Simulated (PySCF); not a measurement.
# Simulated absorption spectrum

C₅H₈F₃P.
Cartesian coordinates in Å at the GFN2-xTB level; atoms count from 1:
```
atom  x, y, z in Å
C1     2.9938    0.0860   -0.0721
C2     1.6609   -0.3222   -0.5900
C3     0.5069   -0.0659    0.0148
P4    -1.0791   -0.6052   -0.6845
C5    -1.9129   -1.1782    0.8605
C6    -1.8643    1.1175   -0.6464
F7    -3.1865    1.0557   -0.8664
F8    -1.7060    1.7694    0.5201
F9    -1.3446    1.9078   -1.5954
H10    3.6193   -0.7929    0.0823
H11    2.9049    0.6292    0.8655
H12    3.4967    0.7190   -0.8022
H13    1.6639   -0.8660   -1.5261
H14    0.4750    0.4760    0.9549
H15   -1.7364   -0.4873    1.6847
H16   -2.9825   -1.2713    0.6766
H17   -1.5162   -2.1596    1.1138
```

The calculation used PySCF 2.14.0, density-fitted response routines, TDDFT PBE0/def2-SVPD, vertical, gas phase, core orbitals frozen in the response.

Each state is given a Gaussian of 0.25 eV full width at half maximum, with ε(max) = 2.175×10⁸ f / Δν̃ (Δν̃ the width in cm⁻¹). The width is an assumption, not a result. The curve ends short of the highest state used, and states not computed would add to its high-energy end.

E (eV), ε (L mol⁻¹ cm⁻¹) and a bar:
```
     5.21          2 
     5.27         10 
     5.32         36 
     5.38        125 
     5.44        319 
     5.49        543 
     5.55        769 #
     5.61        790 #
     5.66        634 #
     5.72        363 
     5.78        151 
     5.83         57 
     5.89         13 
     5.94          3 
     6.00          0 
     6.06          0 
     6.11          0 
     6.17          0 
     6.23          0 
     6.28          0 
     6.34          1 
     6.40         10 
     6.45         54 
     6.51        307 
     6.57       1296 #
     6.62       3427 ###
     6.68       8535 ########
     6.74      16576 ###############
     6.79      24479 ######################
     6.85      33028 ##############################
```

Question: Where are the band maxima, and which computed states make them?

Answer: 222 nm (5.59 eV), ε about 810, made up of S1 (100%) (ε in L mol⁻¹ cm⁻¹; maxima over ε = 5, shares over 10%). At its high-energy end, 6.85 eV, the curve is still rising (ε about 33000, from S2 and S3). The states used: S1 5.59 eV (f 0.0075); S2 6.81 eV (f 0.135); S3 6.94 eV (f 0.262); S4 7.13 eV (f 0.050); S5 7.19 eV (f 0.360); S6 7.45 eV (f 0.0014).

Question: Coming from long wavelengths, where does ε first pass 100 L mol⁻¹ cm⁻¹?

Answer: At about 231 nm (5.37 eV), 0.22 eV below S1.

Question: What would ε be at 5.59 eV, the highest of these maxima, with half the width (0.125 eV)?

Answer: About 1620 L mol⁻¹ cm⁻¹ against 812, a factor of about 1.99; a lone state at its own centre would give exactly 2.

Question: On this curve, what absorbance would a 10⁻⁴ mol/L sample give at 193 nm over a 1 cm path?

Answer: 193 nm is 6.424 eV, where ε is about 23 L mol⁻¹ cm⁻¹, so A = ε c l ≈ 0.0023 (Beer–Lambert, with the gas-phase spectrum and the assumed width).

One conformer stands for the species.

Time and hardware: a run of the TDDFT PBE0/def2-SVPD calculation behind this (17 atoms in its input) took 38 s (wall time) on one thread of Intel Xeon 6975P-C, with a peak memory of 1 GiB. The host was shared, so the time is rough.
